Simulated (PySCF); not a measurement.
F₃OTa, triplet, at a GFN2-xTB geometry (such geometries of metal compounds can be far from the true shape) (the triplet is an excited state: this Ta(V), d⁰ compound has a closed-shell singlet ground state) (core potentials on Ta); SVWN5/def2-SV(P) run with PySCF.

A correct input:

The PySCF input:
```python
from pyscf import gto, scf, dft

mol = gto.Mole()
mol.atom = '''
    Ta   -0.01066251    0.04207787   -0.01079469
    O     1.56869310    0.76107597   -0.45743268
    F     1.16433961   -1.36758425    0.39255051
    F    -1.40073755   -1.15354263    0.07044527
    F    -1.07151112    1.50331666    0.03116803
'''
mol.basis = 'def2-sv(p)'
mol.ecp = {'Ta': 'def2-sv(p)'}
mol.spin = 2
mol.verbose = 3
mol.build()

mf = dft.UKS(mol)
mf.xc = 'lda,vwn'
mf.kernel()
```

It converges to -429.02652 Eh.

Edit:
```diff
 mf.xc = 'lda,vwn'
+mf.grids.level = 0
 mf.kernel()
```

Question: Predict the outcome of the edited job.

Answer: grids.level = 0 is too coarse. The run ends without an error, but with the wrong result: -429.01055 Eh against -429.02652 Eh for the correct input (10.02 kcal/mol). Signs: electrons on the grid 47.986 in place of 48.000.

Edit:
```diff
 mf.xc = 'lda,vwn'
+mf.max_cycle = 3
 mf.kernel()
```

Question: What does the program do after this edit?

Answer: max_cycle is too small for the SCF. The run doesn't converge: `SCF not converged.`.

Edit:
```diff
 '''
-mol.basis = 'def2-sv(p)'
-mol.ecp = {'Ta': 'def2-sv(p)'}
+mol.basis = '6-311g**'
 mol.spin = 2
```

Question: Predict the outcome of the edited job.

Answer: 6-311G** has no functions for one of the elements. The run stops with an error: `pyscf.lib.exceptions.BasisNotFoundError: Basis set not found for Ta in 6-311g**`.
